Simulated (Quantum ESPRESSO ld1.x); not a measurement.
The francium ion Fr+, configuration [Hg] 6p5.5 6d0.5 (fractional occupations, a model configuration). Method: non-relativistic Kohn-Sham, LDA (Slater exchange, Perdew-Zunger correlation), spin-polarised, spherical densities, point nucleus; open shells are filled with parallel spins first; relativity is left out, which matters for an element this heavy; computed with ld1.x of Quantum ESPRESSO 7.5.

Normalised radial functions P(r) = r R(r), r in bohr:

r         6s down    6p up
0.001274   0.0299   0.0009
0.002042   0.0447   0.0022
0.0033     0.0643   0.0055
0.00529    0.0847   0.0129
0.008549   0.0960   0.0291
0.01371    0.0763   0.0592
0.02215   -0.0008   0.1032
0.03551   -0.1159   0.1311
0.05693   -0.1416   0.0697
0.09201    0.0674  -0.1119
0.1475     0.2108  -0.1593
0.2384    -0.1633   0.1583
0.3822    -0.1981   0.1711
0.6176     0.4288  -0.3501
0.9901    -0.0086  -0.1000
1.587     -0.8235   0.6646
2.565     -0.5663   0.6558
4.113     -0.1106   0.2090
6.647     -0.0044   0.0181
10.66     0.0000   0.0003

6s down: eigenvalue -28.671 eV, 5 radial nodes at r = 0.0221, 0.0820, 0.203, 0.444, 0.986 bohr, <r> = 1.96 bohr, 90 % of the charge inside 2.81 bohr. 6p up: eigenvalue -18.640 eV, 4 radial nodes at r = 0.0700, 0.195, 0.450, 1.05 bohr, <r> = 2.27 bohr, 90 % of the charge inside 3.30 bohr.

Timing: the calculation behind this took 0.76 s of wall time on one thread (processor not recorded).
